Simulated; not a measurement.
The astatine ion At2+ inside a hard spherical wall (all orbitals vanish at R), configuration held at [Hg] 6p3 and not refilled when levels cross. Method: scalar-relativistic Kohn-Sham, LDA (Slater exchange, Perdew-Wang correlation), spin-polarised, spherical densities, finite nucleus; open shells are filled with parallel spins first (spin-orbit coupling, left out, can overturn this in heavy ions); Fermi nuclear charge, rms radius 5.5391 fm; computed with a radial shooting solver on a logarithmic mesh with Libxc functionals. Eigenvalues in eV for spin up, with the zero of energy where the potential of the charges vanishes at infinity; a dash marks a level that is unbound or too diffuse for the functional's potential to be trusted. A positive occupied level is held by the wall or, in an anion where self-interaction has pushed it up, behind a barrier. The pressure on the wall is -dE/dV.

R (bohr)  E (hartree)  kinetic (hartree)    e(5p)    e(5d)    e(6s)    e(6p)  e(7s, empty)  e(6d, empty)  pressure (GPa)
free      -22846.9634          26075.186  -136.10  -58.923  -38.254  -24.122       -11.450       -10.705               0
20        -22846.9634          26075.186  -136.10  -58.923  -38.254  -24.122       -11.450       -10.705        < 0.0001
12        -22846.9634          26075.186  -136.10  -58.923  -38.254  -24.122       -11.449       -10.705        < 0.0001
8         -22846.9634          26075.187  -136.10  -58.920  -38.252  -24.120       -11.258       -10.632         0.00375
7         -22846.9630          26075.192  -136.08  -58.904  -38.238  -24.105       -10.825       -10.454          0.0448
6         -22846.9597          26075.230  -135.98  -58.803  -38.158  -24.010        -9.501        -9.876           0.509
4         -22846.7496          26076.695  -133.30  -56.275  -35.972  -20.863         7.506        -1.775            61.4
3         -22845.3863          26083.726  -125.48  -49.033  -27.246   -7.916        53.222        21.479             849
2.5       -22842.3234          26097.547  -114.99  -38.986  -11.217   14.449        116.55        55.295            3920
2         -22831.4898          26141.671  -91.169  -13.752   37.520   77.528        265.83        138.04           23300

Time and hardware: 10 timed runs behind this needed 0.28 to 0.33 s of wall time each (median 0.32 s), on one thread (processor not recorded).
